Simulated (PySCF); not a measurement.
An unknown is described by computed data only.

Formula: C6H9N.

* Polarisability: 79.3 au [PBE0/def2-SVPD]
* 13C NMR: chemical shifts (computed TMS as zero) by class: 142.7 (1 C), 134.7 (2 C), 81.3 (1 C), 59.5 (2 C) ppm [GIAO PBE0/pcSseg-1]
* Dipole: 1.84 D [PBE0/def2-SVPD]
* UV, strongest line: among the 6 lowest singlet transitions: S5 at 6.01 eV (206 nm, f = 0.320) [TDDFT PBE0/def2-SVPD]
* 1H NMR: chemical shifts (computed TMS as zero) by class: 6.47 (1 H), 6.01 (2 H), 4.18 (4 H), 3.80 (1 H), 3.48 (1 H) ppm [GIAO PBE0/pcSseg-1]
* UV, first state: lowest singlet excitation: 4.61 eV (269 nm, f = 0.016) [TDDFT PBE0/def2-SVPD]
* Rotational structure: rotational constants A, B, C: 6.782, 2.046, 1.609 GHz [GFN2-xTB]

Gas-phase values; electronic properties from PySCF, density fitting. Levels stand in brackets. One conformer (not necessarily the lowest) at the GFN2-xTB geometry, without solvent, vibrations or thermal averaging. NMR classes are plain means over equivalent atoms (diastereotopic ones count apart unless rotation or inversion swaps them), as if these changed places fast.

**Question.** Give a SMILES that accounts for the data.

**Answer.** Numbering: `[CH2:1]=[CH:2][N:3]1[CH2:4][CH:5]=[CH:6][CH2:7]1`. Its formula, C6H9N, gives 3 degrees of unsaturation: 1 ring and 2 π bonds in the structure found. 6 carbons fall into 4 classes; from least to most shielded: vinylic carbon bearing nitrogen [C2] (142.7 ppm), alkene CH carbon [C5/C6] (134.7 ppm, 2 C), terminal =CH2 carbon [C1] (81.3 ppm), ring sp3 carbon bound to nitrogen [C4/C7] (59.5 ppm, 2 C, up to 4.4 ppm apart in this geometry). Hydrogen classes from least to most shielded: 1 H on a vinylic carbon bearing nitrogen, C2 (6.47 ppm), 2 H on 2 alkene CH carbons, C5/C6 (6.01 ppm), 4 H on 2 like atoms (sp3 carbon bound to nitrogen), C4/C7 (4.18 ppm, a mean of values up to 0.6 ppm apart in this geometry), 1 H on a terminal =CH2 carbon, C1 (3.80 ppm), 1 H on a terminal =CH2 carbon, C1 (3.48 ppm). The optimised geometry has point group C1 and is an asymmetric top. Structure: `C=CN1CC=CC1`. Computed isomers that give other values at the same levels: `N[C@@H]1C=C[C@H]2C[C@@H]12` (13C chemical shifts (computed TMS as zero) by class: 144.4 (1 C), 140.8 (1 C), 65.7 (1 C), 32.6 (1 C), 26.9 (1 C), 22.7 (1 C) ppm); `C=CC(C)(C)C#N` (13C chemical shifts (computed TMS as zero) by class: 149.0 (1 C), 127.9 (1 C), 123.6 (1 C), 35.6 (1 C), 30.9 (2 C) ppm); `C#C[C@]1(C)CCN1` (13C chemical shifts (computed TMS as zero) by class: 95.1 (1 C), 79.0 (1 C), 54.9 (1 C), 43.3 (1 C), 34.8 (1 C), 34.2 (1 C) ppm). The assignments are read from this structure; whether some other isomer fits the data as well wasn't checked.

Wall time of the runs with 16 atoms in the input: PBE0/pcSseg-1 NMR shielding (4 runs), 17 to 41 s each; TDDFT PBE0/def2-SVPD, 29 s. They ran on one thread of various Arm Neoverse processors (where recorded). The times give a sense of scale, and aren't a controlled comparison. Some hosts were shared with other jobs, which can slow a run.
